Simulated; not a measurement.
Trial structure: [TiF(OH)2]+, start shape: T-shaped, trans F/O.

```xyz
6

Ti    -0.9994     0.0000     0.3297
F     -0.9994     0.0000     2.5895
O     -0.9994     0.0000    -2.0238
H     -0.1202     0.0000    -2.4338
O      1.3542     0.0000     0.3297
H      1.7641     0.0000     1.2088
```
Charge +1, spin multiplicity 1.

The numbers are results of PBE0/def2-TZVP, restricted, not measurements.

After 12 energy evaluations the energy has fallen by 836.9 kJ/mol and the intended bonds are there, in a shape that is trigonal planar. The end point (Cs): first-order saddle, 96i cm⁻¹. The lowest imaginary mode moves mainly H6, H4. The symmetry of the start probably held the run here.
Displaced along the imaginary mode, the structure relaxes by a further 4.53 kJ/mol and now the bonds are those of the previous point, in a shape that is pyramidal, angles summing to 342° (now against before: sorted bond angles differing by up to 12°). The end point (Cs): minimum.

Final geometry:
```xyz
6

Ti    -0.3609     0.3706     0.3294
F     -1.5390    -0.2221     1.4253
O     -0.7189     0.0118    -1.3027
H     -0.7516    -0.3676    -2.1902
O      1.2422     0.0329     0.8156
H      2.1281    -0.3363     0.9227
```

Bonds are judged by distance (1.2 times the sum of covalent radii, 1.32 for bridging hydrogen, 1.5 where pieces are held stiffly; atoms across a flat four-ring of two O, N, S or halogen bridges, and doubly bridged s-block atoms, are not joined).
